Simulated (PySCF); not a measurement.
Someone meant to run BLYP/3-21G in PySCF on tert-butylarsine (C4H11As), singlet, geometry from GFN2-xTB.

Input for PySCF:
```python
from pyscf import gto, scf, dft

mol = gto.M(
    atom='''
C    -0.83316122    1.27658107    1.24304788
C    -0.73344256    0.02351481    0.38238815
C    -0.87008621   -1.21851579    1.25927285
C    -1.83703839    0.03118536   -0.67224718
As    1.04249619   -0.07969482   -0.57345441
H    -1.79691596    1.31804641    1.75234834
H    -0.73318524    2.17315849    0.63040051
H    -0.04778167    1.28733430    1.99951757
H    -0.79786018   -2.12403746    0.65387815
H    -1.83096123   -1.22802419    1.77463380
H    -0.07828299   -1.24420087    2.00985401
H    -1.77479274   -0.86143756   -1.29757801
H    -1.74317674    0.90752870   -1.31582814
H    -2.82219543    0.05305933   -0.20539039
Hh     1.02361566    1.36449750   -0.99321368
H     1.84153244    0.30741159    0.64060304
''',
    basis='3-21g',
    charge=0,
    spin=0,
    verbose=3,
)

mf = dft.RKS(mol)
mf.xc = 'blyp'
mf.kernel()
```

What the program printed (banner, timings and long lists left out):

```
Traceback (most recent call last):
  File "input.py", line 3, in <module>
  File "site-packages/pyscf/gto/mole.py", line 119, in M
  File "site-packages/pyscf/gto/mole.py", line 2558, in build
  File "site-packages/pyscf/gto/mole.py", line 394, in format_atom
  File "site-packages/pyscf/gto/mole.py", line 394, in <listcomp>
  File "site-packages/pyscf/gto/mole.py", line 373, in str2atm
  File "site-packages/pyscf/data/elements.py", line 1218, in _atom_symbol
RuntimeError: Unsupported atom symbol HH
```

Question: Why isn't this the intended calculation, and what should change?

Answer: The element symbol of atom 15 was typed as Hh. The run stops with an error: `RuntimeError: Unsupported atom symbol HH`. Mend: type H.
```diff
     atom='''
-C    -0.83316122    1.27658107    1.24304788
-C    -0.73344256    0.02351481    0.38238815
-C    -0.87008621   -1.21851579    1.25927285
-C    -1.83703839    0.03118536   -0.67224718
-As    1.04249619   -0.07969482   -0.57345441
-H    -1.79691596    1.31804641    1.75234834
-H    -0.73318524    2.17315849    0.63040051
-H    -0.04778167    1.28733430    1.99951757
-H    -0.79786018   -2.12403746    0.65387815
-H    -1.83096123   -1.22802419    1.77463380
-H    -0.07828299   -1.24420087    2.00985401
-H    -1.77479274   -0.86143756   -1.29757801
-H    -1.74317674    0.90752870   -1.31582814
-H    -2.82219543    0.05305933   -0.20539039
-Hh     1.02361566    1.36449750   -0.99321368
-H     1.84153244    0.30741159    0.64060304
+C    -0.833161    1.276581    1.243048
+C    -0.733443    0.023515    0.382388
+C    -0.870086   -1.218516    1.259273
+C    -1.837038    0.031185   -0.672247
+As    1.042496   -0.079695   -0.573454
+H    -1.796916    1.318046    1.752348
+H    -0.733185    2.173158    0.630401
+H    -0.047782    1.287334    1.999518
+H    -0.797860   -2.124037    0.653878
+H    -1.830961   -1.228024    1.774634
+H    -0.078283   -1.244201    2.009854
+H    -1.774793   -0.861438   -1.297578
+H    -1.743177    0.907529   -1.315828
+H    -2.822195    0.053059   -0.205390
+H     1.023616    1.364497   -0.993214
+H     1.841532    0.307412    0.640603
 ''',
```
The mended run converges to -2383.21693 Eh.
